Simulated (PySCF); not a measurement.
Compound: C2H4BFN2.
Bonds: N1–C2 (triple), C2–C3, C3–B4, B4–N5, B4–F6. Hydrogens: H7, H8 on C3; H9, H10 on N5.

Torsions of this conformer, `[N:1]#[C:2][CH2:3][B:4]([NH2:5])[F:6]`: C2–C3–B4–N5 0°, H–N5–B4–C3 180°, H–N5–B4–C3 0°.

The closed-shell ground state was solved at several levels (PySCF, density fitting, gas phase, non-relativistic). One conformer (not necessarily the lowest) at the GFN2-xTB geometry, without solvent, vibrations or thermal averaging.

```tsv
level	basis functions	HOMO (eV)	LUMO (eV)	gap (eV)	dipole (D)
B3LYP/pcJ-1	202	-8.66	0.52	9.18	2.46
CAM-B3LYP/def2-SVPD	155	-10.52	0.60	11.12	2.43
```

Problem. What might PBE0/pcSseg-1 (122 basis functions) give for the same quantities?

Solution. HOMO -8.96 eV, LUMO 0.78 eV, gap 9.74 eV, dipole 2.47 D.

Problem. Over all these levels, which gives the widest orbital gap and which the narrowest?

Solution. CAM-B3LYP/def2-SVPD (range-separated hybrid) has the widest, 11.12 eV, and B3LYP/pcJ-1 (global hybrid, 20 % exact exchange) the narrowest, 9.18 eV. Functional and basis both differ between the two, so the spread mixes both effects.

Problem. How far do the dipole and the HOMO energy spread over the levels?

Solution. The dipole runs from 2.43 to 2.47 D (mean 2.45 D) and the HOMO from -10.52 to -8.66 eV.

Wall time of the runs with 10 atoms in the input: PBE0/pcSseg-1 NMR shielding, 17 s; TDDFT CAM-B3LYP/def2-SVPD, 33 s; B3LYP/pcJ-1 indirect spin-spin coupling, 45 s. They ran on one thread of Arm Neoverse N1. The times give a sense of scale, and aren't a controlled comparison. The hosts were shared, so the times are rough.
